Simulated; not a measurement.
Consider the formal exchange of groups at a B–C bond: `BC1CC1` + `O/C=C(\O)F` → `B/C(O)=C(\O)F` + `C1CC1`.

Isolated molecules relaxed with PBE0-D4/def2-TZVP; ΔE leaves out vibrations. CBS: MP2 limit from def2 TZ/QZ plus the TZ coupled-cluster correction, frozen cores. Double bonds are as drawn, so ΔE can hold a change between cis and trans. Functionals use def2-TZVPP. B3LYP here is the variant with VWN-RPA as its local correlation; programs differ in this. One conformer a species, not always the lowest.

`BC1CC1`:

```xyz
11

B    -1.412    0.032   -0.770
C    -0.453   -0.187    0.387
C     0.970   -0.645    0.045
C     0.764    0.737    0.491
H    -0.974    0.440   -1.811
H    -2.586   -0.189   -0.680
H    -0.817   -0.551    1.342
H     1.194   -0.827   -0.999
H     1.411   -1.353    0.735
H     1.061    1.007    1.497
H     0.842    1.535   -0.236
```

`O/C=C(\O)F`:

Z-matrix (Å, degrees):
```
C
C 1 1.328
O 1 1.383 2 117.2
H 1 1.081 2 122.6 3 173.7
F 2 1.318 1 122.5 3 -175.3
O 2 1.331 1 126.3 3 3.5
H 3 0.961 1 109.2 2 -123.3
H 6 0.967 2 106.3 1 -2.3
```

`B/C(O)=C(\O)F`:

Z-matrix (Å, degrees):
```
B
C 1 1.492
H 1 1.204 2 120.8
H 1 1.197 2 121.1 3 -180.0
O 2 1.378 1 125.4 3 180.0
C 2 1.367 1 119.8 3 -0.0
H 5 0.960 2 107.2 1 -0.0
O 6 1.313 2 127.9 1 0.0
F 6 1.304 2 121.5 1 -180.0
H 8 0.970 6 107.3 2 -0.0
```

`C1CC1`:

Cartesian coordinates in Å:
```
C 0.132 0.839 -0.161
C 0.507 -0.417 0.562
C -0.639 -0.422 -0.401
H -0.346 1.628 0.405
H 0.790 1.190 -0.947
H 0.284 -0.481 1.620
H 1.420 -0.920 0.268
H -0.506 -0.928 -1.349
H -1.642 -0.489 0.003
```

CCSD(T)/CBS gives -0.26 eV.

(1) Another level gave -0.36 eV. Which?
A. SCS-MP2/def2-TZVPP
B. B3LYP-D4/def2-TZVPP
C. PBE-D4/def2-TZVPP
D. HF/def2-TZVPP

Largest T1 diagnostic among the species: 0.014.

Results:

(1) B. B3LYP-D4 -0.36, PBE-D4 -0.46, HF/def2-TZVPP -0.18, SCS-MP2/def2-TZVPP -0.24 eV.

In def2-TZVPP, CCSD(T) changes the Hartree–Fock value by −0.09 eV (the triples alone add −0.04 eV) and MP2 changes it by −0.10 eV. From PBE to PBE0 (25 % exact exchange), in def2-TZVPP and without D4, ΔE moves by +0.08 eV.

CCSD(T)/CBS has its own doubt, a few kJ/mol and more with outer-core shells, so smaller differences from it don't rank the levels.

Wall times of runs on species here (8 to 11 atoms): PBE-D4/def2-TZVPP single point (4 runs), 2 to 3.2 s each on 2 to 4 threads; PBE0-D4/def2-TZVPP single point (4 runs), 2.1 to 3.2 s each on 2 to 4 threads; B3LYP-D4/def2-TZVPP single point (4 runs), 2.9 to 5.5 s each on 2 to 4 threads; PBE0-D4/def2-TZVP relaxation (4 runs), 9.5 to 23 s each on 2 to 4 threads; PBE0-D4/def2-TZVP vibrational analysis (3 runs), 75 s to 2.6 min each on 2 threads; CCSD(T)/def2-TZVPP single point (4 runs), 32 s to 2.5 min each on 2 to 4 threads. They ran on various AMD EPYC and Arm Neoverse processors (where recorded). Some hosts were shared, so the times are rough. The program was a development build.
